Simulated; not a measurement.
Program: an electronic-structure code.

Input:

```yaml
crystal:
  periodic: [false, false, false]
  atoms:
    - { symbol: C, position_ang: [-0.759287, 0.836805, -0.824449] }
    - { symbol: Ge, position_ang: [0.277566, -0.603469, 0.010362] }
    - { symbol: S, position_ang: [0.919682, 0.170137, 2.033064] }
    - { symbol: H, position_ang: [-1.107376, 0.515989, -1.818116] }
    - { symbol: H, position_ang: [-0.137389, 1.736457, -0.940569] }
    - { symbol: H, position_ang: [-1.634451, 1.0848, -0.206195] }
    - { symbol: H, position_ang: [1.523698, -0.953991, -0.835254] }
    - { symbol: H, position_ang: [-0.581044, -1.877438, 0.185788] }
    - { symbol: H, position_ang: [1.587201, -0.955489, 2.378269] }
basis:
  gaussian: { orbitals: def2-SVP }
hamiltonian:
  xc: b3lyp
neb:
  order_check: false
  images: 8
  f_tol: 0.05
  max_iterations: 8
  climbing: false
  final_atoms:
    - { symbol: H, position_ang: [1.61238144, -1.35706237, 1.96721529] }
    - { symbol: H, position_ang: [-0.2947681, -1.30791727, 2.40669891] }
    - { symbol: H, position_ang: [1.63322754, -0.36362287, -0.93314576] }
    - { symbol: H, position_ang: [-1.82670934, 0.81419716, -0.75347665] }
    - { symbol: H, position_ang: [-0.27002787, 1.69289838, -0.55413488] }
    - { symbol: H, position_ang: [-0.74162735, 1.04461817, -2.14123349] }
    - { symbol: S, position_ang: [0.60343455, -0.4630967, 1.84548711] }
    - { symbol: Ge, position_ang: [0.13983776, -0.95358258, -0.80127635] }
    - { symbol: C, position_ang: [-0.76714863, 0.84736908, -1.05323418] }
  initial_path: idpp
```

Command:

```bash
$ dft run input.yaml --threads 2 --pin off --max-ram 3072MiB --backend cpu --events-out ev --progress --plain --runs-dir out
```

Question: What does the program answer?

Answer: The program refused the input.

```
Error: 6 input errors — fix all and re-run
  1. invalid value for `neb.final_atoms`: atom 0 is H but atom 0 of crystal.atoms is C — the final endpoint must list the same atoms in the same order
  2. invalid value for `neb.final_atoms`: atom 1 is H but atom 1 of crystal.atoms is Ge — the final endpoint must list the same atoms in the same order
  3. invalid value for `neb.final_atoms`: atom 2 is H but atom 2 of crystal.atoms is S — the final endpoint must list the same atoms in the same order
  4. invalid value for `neb.final_atoms`: atom 6 is S but atom 6 of crystal.atoms is H — the final endpoint must list the same atoms in the same order
  5. invalid value for `neb.final_atoms`: atom 7 is Ge but atom 7 of crystal.atoms is H — the final endpoint must list the same atoms in the same order
  6. invalid value for `neb.final_atoms`: atom 8 is C but atom 8 of crystal.atoms is H — the final endpoint must list the same atoms in the same order
```

Timing: the B3LYP/def2-SVP path search behind this (9 atoms in its input) lasted 0.04 s of wall time on 2 threads of AMD EPYC 9R14 (Zen 4). The host was shared with other jobs. The program was a development build.
